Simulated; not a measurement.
Computed with an electronic-structure code on PBE0-D4/def2-TZVP structures; ΔE is electronic, products minus reactants. CCSD(T)/CBS adds triple-zeta CCSD(T) − MP2 to the extrapolated MP2 energy (def2 sets, frozen cores). DFT in def2-TZVPP. def2 core potentials past Kr. For Ge, I outer-core shells are correlated without core-valence functions, which leaves a few kJ/mol of doubt a bond. Scalar relativity is left out up to krypton. Each species was taken in one conformer, which may not be the lowest.

`C[N](C)[Ge]([F])([F])[F]` + `C[SiH](C)I` → `[F][Ge]([F])([F])[I]` + `CN(C)[SiH](C)C`  (redistribution)

| level | ΔE (kcal/mol) |
| --- | --- |
| revPBE-D4 | -1.4 |
| B97M-V | -1.4 |
| r2SCANh | 0.8 |
| CCSD/def2-TZVPP | 2.3 |

Question: What does CCSD(T)/CBS give? (An estimate is asked.)

Answer: The calculation gave: +2.7 kcal/mol. The listed levels differ from it by -4.1, -4.1, -1.9, -0.4 kcal/mol.

Largest T1 diagnostic among the species: 0.012.

From r2SCAN to r2SCAN0 (25 % exact exchange), in def2-TZVPP and without D4, ΔE moves by +0.9 kcal/mol. Leaving LDA and LC-ωPBE aside and taking each functional with its dispersion term where it has one, the values, not all of them listed here, spread over 4.2 kcal/mol, from BLYP-D4 to PBE-QIDH.

CCSD(T)/CBS has its own doubt, a few kJ/mol and more with outer-core shells, so smaller differences from it don't rank the levels.

Wall-clock times of runs on species here (5 to 19 atoms): revPBE-D4/def2-TZVPP single point (4 runs), 1.2 to 11 s each on 2 to 4 threads, plus one NVIDIA H100 GPU for 2 of the runs; PBE0-D4/def2-TZVP vibrational analysis (3 runs), 64 s to 2.9 min each on 2 to 4 threads, plus one NVIDIA H100 GPU for one of the runs. They ran on AMD EPYC 7R13 or Arm Neoverse V2. The hosts and some GPUs were shared with other jobs. The program was a development build.
